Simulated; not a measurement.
A set of 12 reactions (ligand exchange), with CCSD(T)/CBS values in kJ/mol:

| reaction | ΔE |
| --- | --- |
| `[CH3][Al]([F])[CH2][SiH3]` + CH₃SH → `C[S][Al]([CH3])[F]` + `C[SiH3]` | -94.7 |
| `N#[C][Ge]([F])([Cl])[Cl]` + `N=C=O` → `O=C=[N][Ge]([F])([Cl])[Cl]` + `C#N` | -45.9 |
| `[Br][Al]1[NH][SiH2]1` + H–F → `[F][Al]1[NH][SiH2]1` + HBr | -11.8 |
| `C[CH2][Ge][Cl]` + `CNC` → `C[N](C)[Ge][Cl]` + `CC` | -113.0 |
| `[Br][Al]1[CH2][CH2]1` + NH₃ → `[NH2][Al]1[CH2][CH2]1` + HBr | 74.0 |
| `C#C[SiH](F)F` + H₂S → `F[SiH](F)S` + `C#C` | -20.0 |
| `COB(F)O[SiH3]` + H₂S → `COB(S)O[SiH3]` + H–F | 77.9 |
| `[F][Ge][SH]` + HCl → `[F][Ge][Cl]` + H₂S | -26.9 |
| `C[CH2][Ga]([OH])[OH]` + H₂Se → `[OH][Ga]([OH])[SeH]` + `CC` | -109.7 |
| `C[CH2][Mg][OH]` + HCl → `C[CH2][Mg][Cl]` + H₂O | -84.5 |
| `F[SiH](Cl)C[SiH3]` + HCl → `[SiH3]C[SiH](Cl)Cl` + H–F | 39.7 |
| `P[SiH2][GaH2]` + `[SeH][SiH2][SeH]` → `P[Se][SiH2][SeH]` + `[SiH3][GaH2]` | 4.7 |

Computed with an electronic-structure code on PBE0-D4/def2-TZVP structures; ΔE is electronic, products minus reactants. CBS: MP2 limit from def2 TZ/QZ plus the TZ coupled-cluster correction, frozen cores. This one scheme is used for every species. Functionals use def2-TZVPP. B3LYP here is the variant with VWN-RPA as its local correlation; programs differ in this. For Br, Ga, Ge, Mg, Se outer-core shells are correlated without core-valence functions, which leaves a few kJ/mol of doubt a bond. Scalar relativity is left out up to krypton. One conformer a species, not always the lowest.

(1) Give the mean, mean absolute and largest difference (level minus CCSD(T)/CBS, kJ/mol) for: r2SCAN-D4, ωB97M-V, B2PLYP, r2SCAN, PBE0, B3LYP, HF/def2-TZVPP, MP2/def2-TZVPP, CCSD(T)/def2-TZVPP, HF/def2-QZVPP, SCS-MP2/def2-QZVPP, HF/CBS(def2), MP2/CBS(def2), CCSD/CBS(def2). (Estimate.)

The largest T1 diagnostic in the set is 0.018, for `N=C=O` (customary mark 0.02).

CCSD(T)/CBS is a level of theory with its own doubt, and the functionals carry their triple-zeta basis error, so these figures describe this set and don't rank the functionals.

Answers

(1) The program gave:
| level | mean | mean absolute | largest |
| --- | --- | --- | --- |
| r2SCAN-D4 | -0.4 | 3.6 | -8.0 |
| ωB97M-V | 0.1 | 3.4 | 8.3 |
| B2PLYP | 0.0 | 4.5 | 10.8 |
| r2SCAN | -0.1 | 4.0 | -8.6 |
| PBE0 | 0.5 | 3.5 | -7.9 |
| B3LYP | 1.0 | 5.8 | 16.9 |
| HF/def2-TZVPP | 0.9 | 12.4 | 35.2 |
| MP2/def2-TZVPP | -1.3 | 2.6 | -8.7 |
| CCSD(T)/def2-TZVPP | 0.9 | 2.4 | 4.9 |
| HF/def2-QZVPP | 0.8 | 12.8 | 36.1 |
| SCS-MP2/def2-QZVPP | -0.8 | 2.6 | -4.2 |
| HF/CBS(def2) | 0.8 | 12.8 | 36.2 |
| MP2/CBS(def2) | -2.2 | 3.5 | -8.2 |
| CCSD/CBS(def2) | 0.6 | 1.8 | 5.6 |

Wall times of runs on species here (2 to 13 atoms): PBE0-D4/def2-TZVPP single point (40 runs), 0.15 to 19 s each on 2 to 4 threads, plus one NVIDIA H100 GPU for one of the runs; wB97M-V/def2-TZVPP single point (40 runs), 0.55 to 41 s each on 2 to 4 threads, plus one NVIDIA H100 GPU for one of the runs; MP2/def2-QZVPP single point (26 runs), 6 to 74 s each on 2 to 4 threads, plus one NVIDIA H100 GPU for 3 of the runs; PBE0-D4/def2-TZVP vibrational analysis (36 runs), 0.8 s to 8.3 min each on 2 to 4 threads, plus one NVIDIA H100 GPU for one of the runs. They ran on various AMD EPYC, Arm Neoverse and Intel Xeon processors (where recorded). Some hosts and some GPUs were shared, and the program was a development build.
